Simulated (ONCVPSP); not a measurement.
# Pseudopotential generation for Bi: ONCV, PBE, scalar-relativistic.

ONCVPSP 4.0.1 input, shortened (lines: element, Z, core and valence counts, functional; n l f; lmax; l rc ep ncon nbas qcut; lloc lpopt rc5 dvloc0; l nproj debl; icmod fcfact rcfact), PBE, scalar-relativistic:

```
  Bi 83.00   13    2        4      upf
    1    0    2.00
    2    0    2.00
    2    1    6.00
    3    0    2.00
    3    1    6.00
    3    2   10.00
    4    0    2.00
    4    1    6.00
    4    2   10.00
    4    3   14.00
    5    0    2.00
    5    1    6.00
    5    2   10.00
    6    0    2.00
    6    1    2.00
    2
    0    1.90    0.00    4    7    2.90
    1    2.10    0.00    4    7    3.40
    2    1.65    0.10    4    8    4.90
    4    5    1.45    3.00
    0    1    3.20
    1    3    2.40
    2    2    3.70
    1    0.20    0.00
```

All-electron outer shells of the reference configuration (PBE, scalar-relativistic, ld1.x):

| shell | level (eV) | outermost node (bohr) | outermost maximum (bohr) |
| --- | --- | --- | --- |
| 5p | -104.00 | 0.48 | 0.86 |
| 5d | -35.19 | 0.51 | 1.03 |
| 6s | -22.11 | 0.98 | 1.86 |
| 6p | -11.44 | 1.14 | 2.35 |

Q: Does the generator finish with these settings?

A: No. ONCVPSP 4.0.1 stopped with "ERROR pspot: first pseudo wave function has node, program will stop": the optimised pseudo-wave of the first projector has a node, so the radial equation cannot be inverted for a potential. It happened in the d channel.

The ONCVPSP run behind this lasted 2.3 s of wall time on one thread (processor not recorded).
